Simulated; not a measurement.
Spin states of Al(OEt)3, started from a rough parent molecule geometry. Each multiplicity (1, 3) was relaxed separately from this start (or a copy with other small noise):

```xyz
25

Al     0.0204    -0.2326    -0.0837
O     -1.5496    -0.4651     0.2267
C     -2.8932    -0.6670    -0.0756
C     -3.7388     0.5229     0.3002
H     -2.9534    -0.8375    -1.2280
H     -3.2726    -1.6082     0.3726
H     -3.4115     1.4307    -0.1991
H     -4.8321     0.3031     0.0313
H     -3.6711     0.6555     1.3553
O      0.6650    -0.5580    -1.5747
C      1.6927    -0.5420    -2.4585
C      1.6698     0.7578    -3.3500
H      2.6612    -0.5397    -1.9666
H      1.6252    -1.4219    -3.1074
H      1.7138     1.6137    -2.7333
H      2.4623     0.7637    -4.0269
H      0.6825     0.7891    -3.8638
O      1.0583     0.2618     1.1511
C      1.3365     0.5736     2.4766
C      1.9631    -0.5647     3.1738
H      1.9837     1.4765     2.5219
H      0.3384     0.8555     2.9733
H      2.9000    -0.8551     2.6916
H      2.2218    -0.2665     4.2188
H      1.3278    -1.4455     3.1744
```

Charge 0. Energies are electronic, without zero-point terms. Runs at multiplicity 5 are not shown (unconverged, doubtful or too high), so this orders the listed states alone. The multiplicity alone is fixed; the spatial state is the one that the search reached.

Question: Give the order of the spin states from PBE0/def2-SVP (unrestricted).

Answer: Singlet < triplet. The singlet lies lowest; the triplet follows 88.8 kcal/mol above it.

```tsv
state	ΔE (kcal/mol)	<S²>	point group	bonding	Hessian
singlet	0.0	0.00	C1	same bonds, trigonal planar	minimum
triplet	88.8	2.01	C1	same bonds, pyramidal, angles summing to 298°	very flat minimum (lowest mode 20 cm⁻¹; its symmetry is not resolved)
```

- singlet: distances Al1–O2 1.692 Å, Al1–O10 1.692 Å, Al1–O18 1.692 Å; angles at Al1 120, 120, 120°.
- triplet: distances Al1–O2 1.836 Å, Al1–O10 1.836 Å, Al1–O18 1.715 Å; angles at Al1 81, 109, 109°.
